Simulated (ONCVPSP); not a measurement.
plutonium (Pu): ONCV pseudisation with PBE, scalar-relativistic reference atom.

ONCVPSP 4.0.1 was run on this input:

```
# ATOM AND REFERENCE CONFIGURATION
# atsym  z   nc   nv     iexc    psfile
  Pu 94.00   13    4        4      upf
#
#   n    l    f
    1    0    2.00
    2    0    2.00
    2    1    6.00
    3    0    2.00
    3    1    6.00
    3    2   10.00
    4    0    2.00
    4    1    6.00
    4    2   10.00
    4    3   14.00
    5    0    2.00
    5    1    6.00
    5    2   10.00
    5    3    6.00
    6    0    2.00
    6    1    6.00
    7    0    1.50
#
# PSEUDOPOTENTIAL AND OPTIMIZATION
# lmax
    3
#
#   l,   rc,      ep,       ncon, nbas, qcut
    0    2.05    0.00    3    6    5.30
    1    1.85    0.00    5    8    3.90
    2    1.50    0.03    4    7    6.70
    3    1.50    0.00    4    9    9.40
#
# LOCAL POTENTIAL
# lloc, lpopt,  rc(5),   dvloc0
    2    5    1.50    0.00
#
# VANDERBILT-KLEINMAN-BYLANDER PROJECTORs
# l, nproj, debl
    0    2    2.70
    1    2    2.80
    2    0    2.30
    3    2    3.50
#
# MODEL CORE CHARGE
# icmod, fcfact, rcfact
    2    0.55    1.05
#
# LOG DERIVATIVE ANALYSIS
# epsh1, epsh2, depsh
   -3.00    5.00    0.02
#
# OUTPUT GRID
# rlmax, drl
    6.00    0.01
#
# TEST CONFIGURATIONS
# ncnf
    4
# nvcnf
#   n    l    f
    4
    5    3    6.00
    6    0    2.00
    6    1    6.00
    7    0    2.00
#
    4
    5    3    6.00
    6    0    2.00
    6    1    6.00
    7    0    1.00
#
    4
    5    3    6.00
    6    0    2.00
    6    1    6.00
    7    0    0.00
#
    4
    5    3    4.00
    6    0    2.00
    6    1    6.00
    7    0    0.00
#
```

Command:

```bash
oncvpsp.x < Pu.dat > Pu.out
```

Output (shortened: citation, most of the input echo, consistency checks and plot data are left out):

```
ONCVPSP  (Optimized Norm-Conservinng Vanderbilt PSeudopotential)
scalar-relativistic version 4.0.1

#   n    l    f        energy (Ha)
    1    0    2.00    -4.4986085E+03
    2    0    2.00    -8.4810561E+02
    2    1    6.00    -6.9849674E+02
    3    0    2.00    -2.1564989E+02
    3    1    6.00    -1.7436895E+02
    3    2   10.00    -1.3991347E+02
    4    0    2.00    -5.5679189E+01
    4    1    6.00    -4.2217003E+01
    4    2   10.00    -2.9132265E+01
    4    3   14.00    -1.5411812E+01
    5    0    2.00    -1.2504408E+01
    5    1    6.00    -8.3020639E+00
    5    2   10.00    -4.0016346E+00
    5    3    6.00    -1.8024720E-01
    6    0    2.00    -1.9101166E+00
    6    1    6.00    -9.3168924E-01
    7    0    1.50    -2.3172594E-01

Reference configufation results
  iterations    28
  all-electron total energy (Ha)   -2.95709564D+04

Begin loop to  construct optimized pseudo wave functions
and semi-local pseudopoentials for all angular momenta

Calculating optimized projector #   1

 for l=   0

    Fraction of norm inside rc  0.912833
    Optimizing pswf for qcut=   5.30 a_B^-1,  ecut=  14.07 Ha
    Residual kinetic energy error=  2.43D-05 Ha

    Energy error per electron        Cutoff
         Ha          eV             Ha
         0.01000     0.27211        8.30
         0.00100     0.02721       10.80
         0.00010     0.00272       12.96
         0.00001     0.00027       24.68

Calculating optimized projector #   2

 for l=   0

    Fraction of norm inside rc  0.052621
    Optimizing pswf for qcut=   5.30 a_B^-1,  ecut=  14.07 Ha
    Residual kinetic energy error=  1.45D-05 Ha

    Energy error per electron        Cutoff
         Ha          eV             Ha
         0.01000     0.27211        6.62
         0.00100     0.02721       10.14
         0.00010     0.00272       12.39
         0.00001     0.00027       14.95

   Wellstate for l =  1  n =  8
     eigenvalue =   1.8683
     asymptotic potential =   2.3683
     half-point radius =  3.7068

Calculating optimized projector #   1

 for l=   1

    Fraction of norm inside rc  0.595296
    Optimizing pswf for qcut=   3.89 a_B^-1,  ecut=   7.58 Ha
    Residual kinetic energy error=  2.75D-02 Ha

    Energy error per electron        Cutoff
         Ha          eV             Ha
         0.01000     0.27211       15.55
         0.00100     0.02721       46.65
         0.00010     0.00272       56.30
         0.00001     0.00027       62.70

Calculating optimized projector #   2

 for l=   1

    Fraction of norm inside rc  0.082439
    Optimizing pswf for qcut=   3.89 a_B^-1,  ecut=   7.58 Ha
    Residual kinetic energy error=  2.96D-02 Ha

    Energy error per electron        Cutoff
         Ha          eV             Ha
         0.01000     0.27211       10.35
         0.00100     0.02721       27.12
         0.00010     0.00272       64.07
         0.00001     0.00027       78.28

   Wellstate for l =  2  n =  6
     eigenvalue =   0.0300
     asymptotic potential =   0.5300
     half-point radius =  2.9672

Calculating optimized projector #   1

 for l=   2

    Fraction of norm inside rc  0.104269
    Optimizing pswf for qcut=   6.70 a_B^-1,  ecut=  22.43 Ha
    Residual kinetic energy error=  1.79D-02 Ha

    Energy error per electron        Cutoff
         Ha          eV             Ha
         0.01000     0.27211       33.56
         0.00100     0.02721       73.47
         0.00010     0.00272       99.80

   Wellstate for l =  3  n =  7
     eigenvalue =   3.3198
     asymptotic potential =   3.8198
     half-point radius =  2.9900

Calculating optimized projector #   1

 for l=   3

    Fraction of norm inside rc  0.647797
    Optimizing pswf for qcut=   9.40 a_B^-1,  ecut=  44.22 Ha
    Residual kinetic energy error=  2.68D-04 Ha

    Energy error per electron        Cutoff
         Ha          eV             Ha
         0.01000     0.27211       34.89
         0.00100     0.02721       40.59
         0.00010     0.00272       74.65
         0.00001     0.00027      154.84

Calculating optimized projector #   2

 for l=   3

    Fraction of norm inside rc  0.093497
    Optimizing pswf for qcut=   9.40 a_B^-1,  ecut=  44.22 Ha
    Residual kinetic energy error=  9.40D-04 Ha

    Energy error per electron        Cutoff
         Ha          eV             Ha
         0.01000     0.27211       36.92
         0.00100     0.02721       44.05
         0.00010     0.00272       95.74
         0.00001     0.00027      184.50

Construct Vanderbilt / Kleinmman-Bylander projectors

B matrix Hermiticity error, ll=   0
   1   2    1.7423E-04

  Orthonormal projector coefficients  1.0306E+01 -5.8023E+00

B matrix Hermiticity error, ll=   1
   1   2   -3.3965E-04

  Orthonormal projector coefficients  8.2510E+00 -6.4568E+00

B matrix Hermiticity error, ll=   3
   1   2   -6.0254E-04

  Orthonormal projector coefficients -8.3143E+00 -6.7791E+00

Model core correction analysis
  based on d2Exc/dn_idn_j

d2excae - all-electron derivatives

   -1.432672D-02   -1.511095D-02   -1.207190D-02   -3.246444D-03
   -1.511075D-02   -2.213848D-02   -1.747217D-02   -1.517320D-03
   -1.207167D-02   -1.747211D-02   -1.963980D-02   -3.738448D-03
   -3.245532D-03   -1.516788D-03   -3.736418D-03   -2.840213D-02

d2excps - pseudofunction derivatives with no core correction

   -2.713090D-02   -2.438180D-02   -1.579368D-02   -4.118715D-03
   -2.438206D-02   -2.564591D-02   -1.890499D-02   -1.940065D-03
   -1.579371D-02   -1.890491D-02   -2.057337D-02   -3.890370D-03
   -4.117867D-03   -1.939463D-03   -3.888325D-03   -2.846857D-02

rms 2nd derivative error    4.891110E-03

amplitude prefactor, scale prefactor
   14.5020    1.1278

d2excps - pseudofunction derivatives with core correction

   -1.622800D-02   -1.641232D-02   -1.333005D-02   -3.323803D-03
   -1.641220D-02   -1.940510D-02   -1.698923D-02   -1.318199D-03
   -1.332980D-02   -1.698911D-02   -2.011226D-02   -3.688250D-03
   -3.322887D-03   -1.317655D-03   -3.686211D-03   -2.840385D-02

rms 2nd derivative error    1.073122E-03

Pseudoatom total energy  -71.466865

Diagnostic tests using Vanderbilt-Kleinman-Bylander pseudopotentials
  1 or more projectors used as specified by nproj input data

   l    rcore       rmatch      e in        delta e   norm test  slope test

   0   2.0610982   2.1236776  -1.9101166   0.0000169   1.0001910   1.0001973
   0   2.0610982   2.1236776  -0.2317259   0.0000025   1.0000353   1.0000308

   1   1.8506957   1.9068869  -0.9316892  -0.0000069   1.0000847   1.0001005
   1   1.8506957   1.9068869   1.8683108   0.0000120   1.0005215   1.0005215

   2   1.5010864   1.5466627   0.0300000   0.0000265   1.0000060   1.0000060

   3   1.5010864   1.5466627  -0.1802472   0.0000126   1.0002075   1.0001912
   3   1.5010864   1.5466627   3.3197528   0.0001370   1.0003394   1.0003394

 Testing for bound ghosts
   n   l    E NL Schr. Eq   E Basis Diag.   E Cutoff

       0                       -5.699896     30.22  WARNING - GHOST(-)
   1   0       -1.910100       -1.826411     30.22
   2   0       -0.231723       -0.184662     30.22

   2   1       -0.931696       -0.930014     88.23

   4   3       -0.180235       -0.174730    218.96

 Testing for highly-localized positive-energy ghosts
       l    <radius>/rc     E Basis Diag.   E Cutoff

       1        0.465830        4.899767     88.23  WARNING - GHOST(+)

Test configuration 0

   n   l     f        eae           eps        diff
   1   0  2.0000-4498.60848325
   2   0  2.0000 -848.10561450
   2   1  6.0000 -698.49673961
   3   0  2.0000 -215.64988633
   3   1  6.0000 -174.36895053
   3   2 10.0000 -139.91347229
   4   0  2.0000  -55.67918922
   4   1  6.0000  -42.21700321
   4   2 10.0000  -29.13226535
   4   3 14.0000  -15.41181162
   5   0  2.0000  -12.50440790
   5   1  6.0000   -8.30206395
   5   2 10.0000   -4.00163461
   5   3  6.0000   -0.18024720   -0.18023460    1.26D-05
   6   0  2.0000   -1.91011663   -1.91009973    1.69D-05
   6   1  6.0000   -0.93168924   -0.93169613   -6.89D-06
   7   0  1.5000   -0.23172594   -0.23172348    2.46D-06

    Total energies and differences
      AE_ref= -2.95709564D+04  AE_tst= -2.95709564D+04  dif=  0.00D+00
      PS_ref= -7.14668650D+01  PS_tst= -7.14668650D+01  dif= -4.97D-13
      PSP excitation error=  4.97D-13

Test configuration 1

   n   l     f        eae           eps        diff
   1   0  2.0000-4498.50086023
   2   0  2.0000 -847.99848020
   2   1  6.0000 -698.38958404
   3   0  2.0000 -215.54320970
   3   1  6.0000 -174.26227361
   3   2 10.0000 -139.80677946
   4   0  2.0000  -55.57243803
   4   1  6.0000  -42.11024041
   4   2 10.0000  -29.02550677
   4   3 14.0000  -15.30510162
   5   0  2.0000  -12.39759996
   5   1  6.0000   -8.19513492
   5   2 10.0000   -3.89444682
   5   3  6.0000   -0.07247926   -0.07243256    4.67D-05
   6   0  2.0000   -1.80126021   -1.80134714   -8.69D-05
   6   1  6.0000   -0.82249646   -0.82251312   -1.67D-05
   7   0  2.0000   -0.14156597   -0.14157249   -6.52D-06

    Total energies and differences
      AE_ref= -2.95709564D+04  AE_tst= -2.95710494D+04  dif= -9.30D-02
      PS_ref= -7.14668650D+01  PS_tst= -7.15599096D+01  dif= -9.30D-02
      PSP excitation error=  4.55D-05

Test configuration 2

   n   l     f        eae           eps        diff
   1   0  2.0000-4498.72665127
   2   0  2.0000 -848.22317942
   2   1  6.0000 -698.61432638
   3   0  2.0000 -215.76691141
   3   1  6.0000 -174.48597504
   3   2 10.0000 -140.03051550
   4   0  2.0000  -55.79629313
   4   1  6.0000  -42.33411822
   4   2 10.0000  -29.24937385
   4   3 14.0000  -15.52886359
   5   0  2.0000  -12.62154630
   5   1  6.0000   -8.41932795
   5   2 10.0000   -4.11916589
   5   3  6.0000   -0.29809172   -0.29813544   -4.37D-05
   6   0  2.0000   -2.02932228   -2.02920694    1.15D-04
   6   1  6.0000   -1.05081741   -1.05079442    2.30D-05
   7   0  1.0000   -0.32805186   -0.32803052    2.13D-05

    Total energies and differences
      AE_ref= -2.95709564D+04  AE_tst= -2.95708168D+04  dif=  1.40D-01
      PS_ref= -7.14668650D+01  PS_tst= -7.13271662D+01  dif=  1.40D-01
      PSP excitation error= -1.12D-04

Test configuration 3

   n   l     f        eae           eps        diff
   1   0  2.0000-4498.98992567
   2   0  2.0000 -848.48494172
   2   1  6.0000 -698.87613484
   3   0  2.0000 -216.02736549
   3   1  6.0000 -174.74642569
   3   2 10.0000 -140.29101199
   4   0  2.0000  -56.05690746
   4   1  6.0000  -42.59475092
   4   2 10.0000  -29.50998567
   4   3 14.0000  -15.78934071
   5   0  2.0000  -12.88213240
   5   1  6.0000   -8.68016265
   5   2 10.0000   -4.38052676
   5   3  6.0000   -0.55909004   -0.55933118   -2.41D-04
   6   0  2.0000   -2.29366291   -2.29339047    2.72D-04
   6   1  6.0000   -1.31333919   -1.31319076    1.48D-04

    Total energies and differences
      AE_ref= -2.95709564D+04  AE_tst= -2.95703861D+04  dif=  5.70D-01
      PS_ref= -7.14668650D+01  PS_tst= -7.08962158D+01  dif=  5.71D-01
      PSP excitation error= -3.64D-04

Test configuration 4

   n   l     f        eae           eps        diff
   1   0  2.0000-4500.11632769
   2   0  2.0000 -849.63036169
   2   1  6.0000 -700.02033009
   3   0  2.0000 -217.19281032
   3   1  6.0000 -175.91174389
   3   2 10.0000 -141.45568783
   4   0  2.0000  -57.21681194
   4   1  6.0000  -43.75358836
   4   2 10.0000  -30.66867160
   4   3 14.0000  -16.95030385
   5   0  2.0000  -14.03168253
   5   1  6.0000   -9.82080852
   5   2 10.0000   -5.50241197
   5   3  4.0000   -1.58404234   -1.58852689   -4.48D-03
   6   0  2.0000   -3.29477078   -3.30685820   -1.21D-02
   6   1  6.0000   -2.23559279   -2.23495070    6.42D-04

    Total energies and differences
      AE_ref= -2.95709564D+04  AE_tst= -2.95682798D+04  dif=  2.68D+00
      PS_ref= -7.14668650D+01  PS_tst= -6.87893072D+01  dif=  2.68D+00
      PSP excitation error= -9.85D-04
```

Note: ghosts flagged at negative energy: s at -155.1 eV; GHOST(+) flagged for p at 133.3 eV. A true bound ghost makes a file unfit for plane-wave use.

The run took about 6 s on one core of a shared server CPU.
